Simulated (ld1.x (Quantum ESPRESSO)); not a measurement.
**Pu (Z = 94): from the effect back to the setting (TM)**

Base potential:

* Element: plutonium
* Generator: ld1.x (Quantum ESPRESSO) 7.5
* Type: norm-conserving Troullier–Martins (Kleinman–Bylander form)
* Functional: PBE
* Relativity: scalar-relativistic
* Frozen core: [Xe] 4f14 5d10
* Valence charge: 16
* Reference configuration: 5f5 6s2 6p6 6d0 7s0 7p0 (charge +3)
* Partial waves: 6s (bound): rc 2.30 bohr; 6d (bound, empty): rc 3.25 bohr; 5f (bound): rc 1.05 bohr; 6p (bound): rc 1.90 bohr
* Local potential: the p channel
* Core correction: none

Cutoffs, loose and tight: the cutoffs (Ry, on a coarse ladder) from which the occupation-weighted sum of valence levels, in a spherical-Bessel basis at the reference potential, stays within 10 and 1 mRy of its value at 400 Ry. They do not see the model core or the augmentation charge, which bear on the density cutoff. Test errors are all-electron minus pseudo excitation energies from the reference, over the configurations 5f6 6s2 6p6 6d0 7s2 7p0; 5f6 6s2 6p6 6d0 7s1 7p0; 5f6 6s2 6p6 6d0 7s0 7p0; 5f5 6s2 6p6 6d0 7s2 7p0; 5f6 6s2 6p6 6d0.5 7s1.5 7p0; 5f6 6s2 6p6 6d0 7s0 7p1; 5f5 6s2 6p6 6d1 7s2 7p0; variants that change the core or the reference have their own tests. The largest error is taken over the tests solved by every variant that gives reliable tests at all, those not shown here included: 5f5 6s2 6p6 6d0 7s2 7p0; 5f5 6s2 6p6 6d1 7s2 7p0; 5f6 6s2 6p6 6d0 7s1 7p0; 5f6 6s2 6p6 6d0 7s2 7p0; 5f6 6s2 6p6 6d0.5 7s1.5 7p0.

Only the f radius is moved (1 further runs of the sweep failed or gave no value and are left out):

```csv
f radius (bohr),"cutoff, loose","cutoff, tight",bound ghosts,largest test error (meV)
0.86,260 Ry,300 Ry,none,+1301
0.96,200 Ry,230 Ry,none,+1302
1.1,160 Ry,180 Ry,none,+1303
1.3,140 Ry,160 Ry,none,+1304
1.58,110 Ry,120 Ry,none,+1305
```

Task: One more run gave cutoff, loose: 120 Ry; cutoff, tight: 140 Ry; bound ghosts: none; largest test error (meV): +1304. Which value of the f radius was used?

Result: 1.42 bohr. The loose cutoff moves one way along this sweep, from 260 Ry at 0.86 to 110 Ry at 1.58 bohr, which places the run between 1.3 and 1.58 bohr.

Timing: 7 timed runs behind this took 2.2 to 2.3 s of wall time each (median 2.2 s), on one thread (processor not recorded).
